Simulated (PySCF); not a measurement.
Excitations are Tamm–Dancoff values on a coarser integration grid. The basis has no diffuse functions, so Rydberg states are missing or too high.

C2H4Si2 (charge 0, multiplicity 1)

Method: PySCF with PBE0-D4/def2-TZVP. In this run the bonds changed from the drawn structure [SiH2]=[Si]1C=C1.

```json
{
 "HOMO": "-6.14 eV",
 "dipole_moment": "0.231 e·Å",
 "LUMO": "-1.96 eV",
 "HOMO–LUMO gap": "4.18 eV",
 "S1 excitation (TDA)": "2.89 eV",
 "S1 oscillator strength": "0.008",
 "brightest of the four lowest singlets (TDA)": "5.23 eV",
 "T1 excitation (TDA)": "1.90 eV",
 "S1–T1 gap (TDA)": "0.99 eV",
 "vertical ionisation energy (Delta-SCF)": "8.06 eV",
 "total_energy": "-657.2242 Ha",
 "cost": "about 2.0 core-minutes (a rough figure)"
}
```

```xyz
8

Si     1.0785     0.5353    -0.3115
Si     0.7241    -1.6884     0.4145
C     -0.6440     0.3025     0.3485
C     -0.9343    -0.9935     0.0129
H      1.9617     1.5401     0.3436
H      1.0471     0.7884    -1.7723
H     -1.3110     0.9516     0.9183
H     -1.9311    -1.4289     0.0339
```
Charge 0, spin multiplicity 1.
